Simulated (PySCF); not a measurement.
Match the calculated data to a structure.

All candidates are C5H12Si.

* UV, first state: lowest singlet excitation: 7.83 eV (158 nm, f = 0.029) [TDDFT CAM-B3LYP/def2-SVPD]
* UV, strongest line: among the 8 lowest singlet transitions: S5 at 8.69 eV (143 nm, f = 0.255) [TDDFT CAM-B3LYP/def2-SVPD]
* Rotational structure: rotational constants A, B, C: 6.104, 1.759, 1.477 GHz [GFN2-xTB]
* Dipole: 0.72 D [CAM-B3LYP/def2-SVPD]
* Triplet: lowest triplet excitation (Tamm–Dancoff): 7.47 eV [TDA CAM-B3LYP/def2-SVPD]
* Polarisability: 83.7 au [CAM-B3LYP/def2-SVPD]

Electronic properties: PySCF, gas phase, density fitting. Levels stand in brackets. One conformer (not necessarily the lowest) at the GFN2-xTB geometry, without solvent, vibrations or thermal averaging.

Task: Which candidate is it?
A. `[SiH3]C1CCCC1`
B. `C=C[Si](C)(C)C`
C. `C=CCCC[SiH3]`
D. `CCC[C@@H]1C[SiH2]1`

Result: A. It is `[SiH3]C1CCCC1`. Numbering: `[SiH3:1][CH:2]1[CH2:3][CH2:4][CH2:5][CH2:6]1`. Its formula, C5H12Si, gives 1 degree of unsaturation: 1 ring and 0 π bonds in the structure found. The optimised geometry has point group Cs and is an asymmetric top.

The others, at the same levels:
- `CCC[C@@H]1C[SiH2]1` fails: its computed lowest singlet excitation is 6.22 eV (199 nm, f = 0.226) (against 7.83 eV), lowest triplet excitation (Tamm–Dancoff) is 4.82 eV (against 7.47 eV) and static isotropic polarisability is 88.5 au (against 83.7 au).
- `C=CCCC[SiH3]` fails: its computed lowest singlet excitation is 7.33 eV (169 nm, f = 0.023) (against 7.83 eV), lowest triplet excitation (Tamm–Dancoff) is 4.50 eV (against 7.47 eV) and strongest line among the 8 lowest singlet transitions is S2 at 7.47 eV (166 nm, f = 0.535) (against S5 at 8.69 eV).
- `C=C[Si](C)(C)C` fails: its computed lowest singlet excitation is 6.61 eV (188 nm, f = 0.005) (against 7.83 eV), lowest triplet excitation (Tamm–Dancoff) is 4.35 eV (against 7.47 eV) and strongest line among the 8 lowest singlet transitions is S2 at 7.20 eV (172 nm, f = 0.416) (against S5 at 8.69 eV).

Each candidate is one conformer, not necessarily the lowest. Dipoles, sizes and rotational constants follow the conformer. The torsions of the flexible species, by atom-mapped SMILES:
- `[CH3:1][CH2:2][CH2:3][C@@H:4]1[CH2:5][SiH2:6]1`: C1–C2–C3–C4 178°, C2–C3–C4–C5 -75°
- `[CH2:1]=[CH:2][CH2:3][CH2:4][CH2:5][SiH3:6]`: C1–C2–C3–C4 -119°, C2–C3–C4–C5 180°, C3–C4–C5–Si6 180°
- `[CH2:1]=[CH:2][Si:3]([CH3:4])([CH3:5])[CH3:6]`: C1–C2–Si3–C4 -103°

The conformers of `[SiH3]C1CCCC1` aren't listed.

Time and hardware: 4 timed runs behind this (TDDFT CAM-B3LYP/def2-SVPD; inputs of 18 atoms) took 69 to 95 s of wall time each, on one thread of Arm Neoverse N1 (where recorded). Some hosts were shared, so the times are rough.
